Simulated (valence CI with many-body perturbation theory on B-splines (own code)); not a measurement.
# Rf54+: E2, M1 decay

Calculated by relativistic CI+MBPT: four valence electrons over a frozen Dirac-Fock core [Kr] 4d10, radial functions for each j: 7 s, 7 p, 7 d, 7 f, 4 g, 2 h, with the one-electron correlation potential Σ1, the two-electron term Σ2, the three-electron term Σ3, Breit, model QED; selected CI, second order for the rest, scaled by the run's own slope (own B-spline code, finite nucleus).

The last digits are not significant, and no measured levels were compared; by estimate large intervals hold to a few tenths of a per cent, small ones and those within an open d or f shell to about a per cent. The list stops below the first excitations out of the core. The start configuration was taken from a lighter ion of the sequence.

Lines 1 to 50 of 120 in falling wavelength, among levels below 2420400 cm⁻¹, chosen from the decays that carry over 1 % of a level's rate. Wavelengths and rates use the calculated energies. Electric multipoles are in the length gauge, E1 and E2 with the static RPA response of the core. S is in atomic units (e²a₀⁴ for E2 and M2, e²a₀⁶ for E3), for M1 in squared Bohr magnetons. Weak lines are less certain than strong ones. Lines between different terms over intervals too small for the method are left out, as are lines whose strength nearly cancels.

Levels are named by their leading jj configuration (3d3/2^4 stands for four electrons in 3d with j = 3/2), which in mixed levels can hold well under half, so a name can repeat and another be missing. Letters in brackets count levels of one name in rising energy.

```csv
λ vac (Å),Upper,Lower,Type,A (s⁻¹),S (a.u.)
19580,(4f5/2^3 4f7/2) J=8,(4f5/2^3 4f7/2) J=7,M1,1.00e+00,4.75e+00
12960,(4f5/2^3 4f7/2) J=7,(4f5/2^3 4f7/2) J=6 [a],M1,6.22e+00,7.53e+00
3401,(4f5/2^3 4f7/2) J=5 [c],(4f5/2^3 4f7/2) J=4 [c],M1,2.26e+02,3.63e+00
3172,(4f5/2^3 4f7/2) J=3 [c],(4f5/2^3 4f7/2) J=4 [c],M1,3.57e+02,2.96e+00
2072,(4f5/2^3 4f7/2) J=6 [a],(4f5/2^3 4f7/2) J=5 [a],M1,2.12e+03,9.10e+00
1949,(4f5/2^2 4f7/2^2) J=8 [b],(4f5/2^2 4f7/2^2) J=7 [a],M1,1.08e+03,5.04e+00
1879,(4f5/2^4) J=2,(4f5/2^4) J=4,E2,3.91e-02,4.09e-03
1834,(4f5/2^3 4f7/2) J=5 [b],(4f5/2^3 4f7/2) J=6 [a],M1,4.00e+02,1.01e+00
1796,(4f5/2^3 4f7/2) J=2 [c],(4f5/2^3 4f7/2) J=1 [b],M1,2.59e+03,2.79e+00
1525,(4f5/2^3 4f7/2) J=4 [b],(4f5/2^3 4f7/2) J=3 [b],M1,2.12e+03,2.51e+00
1386,(4f5/2^3 4f7/2) J=5 [b],(4f5/2^3 4f7/2) J=4 [a],M1,2.08e+03,2.25e+00
1308,(4f5/2^3 4f7/2) J=4 [b],(4f5/2^3 4f7/2) J=3 [a],M1,3.28e+02,2.45e-01
1287,(4f5/2^3 4f7/2) J=5 [c],(4f5/2^3 4f7/2) J=4 [b],M1,2.56e+03,2.22e+00
1252,(4f5/2^3 4f7/2) J=3 [c],(4f5/2^3 4f7/2) J=4 [b],M1,5.93e+02,3.02e-01
1244,(4f5/2^3 4f7/2) J=4 [c],(4f5/2^3 4f7/2) J=5 [b],M1,1.62e+03,1.04e+00
1192,(4f5/2^3 4f7/2) J=6 [b],(4f5/2^3 4f7/2) J=5 [b],M1,7.96e+02,6.50e-01
1085,(4f5/2^2 4f7/2^2) J=6 [b],(4f5/2^2 4f7/2^2) J=6 [a],M1,2.24e+03,1.38e+00
972.7,(4f5/2^3 4f7/2) J=5 [b],(4f5/2^3 4f7/2) J=5 [a],M1,1.71e+03,6.43e-01
959.1,(4f5/2^3 4f7/2) J=4 [b],(4f5/2^3 4f7/2) J=4 [a],M1,3.39e+02,9.98e-02
910.7,(4f5/2^3 4f7/2) J=5 [c],(4f5/2^3 4f7/2) J=5 [b],M1,1.16e+03,3.57e-01
878.1,(4f5/2^3 4f7/2) J=4 [c],(4f5/2^3 4f7/2) J=3 [b],M1,1.56e+04,3.52e+00
859.8,(4f5/2^4) J=0,(4f5/2^4) J=2,E2,8.61e+00,3.61e-03
764.9,(4f5/2^3 4f7/2) J=6 [b],(4f5/2^3 4f7/2) J=7,M1,1.58e+03,3.42e-01
755.3,(4f5/2^3 4f7/2) J=3 [c],(4f5/2^3 4f7/2) J=2 [b],M1,1.44e+03,1.61e-01
752.9,(4f5/2^3 4f7/2) J=2 [c],(4f5/2^3 4f7/2) J=2 [b],M1,4.17e+03,3.30e-01
750.1,(4f5/2^2 4f7/2^2) J=5 [b],(4f5/2^3 4f7/2) J=6 [b],M1,2.92e+03,5.03e-01
741.3,(4f5/2^3 4f7/2) J=4 [b],(4f5/2^3 4f7/2) J=5 [a],M1,7.07e+02,9.61e-02
722.3,(4f5/2^3 4f7/2) J=6 [b],(4f5/2^3 4f7/2) J=6 [a],M1,3.80e+02,6.91e-02
687.7,(4f5/2^3 4f7/2) J=3 [c],(4f5/2^3 4f7/2) J=3 [b],M1,3.94e+03,3.33e-01
687.0,(4f5/2^2 4f7/2^2) J=4 [c],(4f5/2^3 4f7/2) J=4 [c],M1,1.61e+04,1.74e+00
685.8,(4f5/2^3 4f7/2) J=2 [c],(4f5/2^3 4f7/2) J=3 [b],M1,3.30e+02,1.97e-02
672.7,(4f5/2^2 4f7/2^2) J=3 [b],(4f5/2^3 4f7/2) J=4 [c],M1,6.38e+03,5.04e-01
655.5,(4f5/2^3 4f7/2) J=3 [c],(4f5/2^3 4f7/2) J=2 [a],M1,4.75e+03,3.47e-01
655.4,(4f5/2^3 4f7/2) J=4 [c],(4f5/2^3 4f7/2) J=4 [a],M1,5.08e+03,4.77e-01
653.7,(4f5/2^3 4f7/2) J=2 [c],(4f5/2^3 4f7/2) J=2 [a],M1,2.30e+03,1.19e-01
639.8,(4f5/2^3 4f7/2) J=3 [c],(4f5/2^3 4f7/2) J=3 [a],M1,4.88e+02,3.32e-02
638.1,(4f5/2^3 4f7/2) J=2 [c],(4f5/2^3 4f7/2) J=3 [a],M1,1.79e+03,8.64e-02
630.8,(4f5/2^2 4f7/2^2) J=0 [a],(4f5/2^3 4f7/2) J=1 [b],M1,1.38e+04,1.29e-01
608.5,(4f5/2^3 4f7/2) J=5 [c],(4f5/2^3 4f7/2) J=6 [a],M1,1.09e+03,9.98e-02
572.9,(4f5/2^2 4f7/2^2) J=5 [a],(4f5/2^3 4f7/2) J=5 [b],M1,4.64e+04,3.56e+00
568.4,(4f5/2^2 4f7/2^2) J=4 [b],(4f5/2^3 4f7/2) J=4 [b],M1,1.73e+04,1.06e+00
553.7,(4f5/2^2 4f7/2^2) J=6 [a],(4f5/2^3 4f7/2) J=6 [a],M1,4.42e+04,3.61e+00
549.5,(4f5/2^3 4f7/2) J=5 [c],(4f5/2^3 4f7/2) J=4 [a],M1,3.27e+03,2.22e-01
545.8,(4f5/2^3 4f7/2) J=4 [c],(4f5/2^3 4f7/2) J=5 [a],M1,3.76e+02,2.04e-02
543.2,(4f5/2^3 4f7/2) J=3 [c],(4f5/2^3 4f7/2) J=4 [a],M1,5.37e+02,2.23e-02
535.6,(4f5/2^3 4f7/2) J=6 [b],(4f5/2^3 4f7/2) J=5 [a],M1,1.60e+03,1.18e-01
528.7,(4f5/2^3 4f7/2) J=1 [b],(4f5/2^4) J=0,M1,1.70e+05,2.80e+00
527.1,(4f5/2^3 4f7/2) J=1 [a],(4f5/2^4) J=2,M1,1.31e+05,2.13e+00
515.8,(4f5/2^2 4f7/2^2) J=4 [c],(4f5/2^3 4f7/2) J=4 [b],M1,1.00e+04,4.58e-01
507.7,(4f5/2^2 4f7/2^2) J=3 [b],(4f5/2^3 4f7/2) J=4 [b],M1,3.80e+04,1.29e+00
```

Timing: the run behind this took 2.3 min of wall time on one thread of Intel Xeon at 2.3 GHz. The host was shared with other jobs.
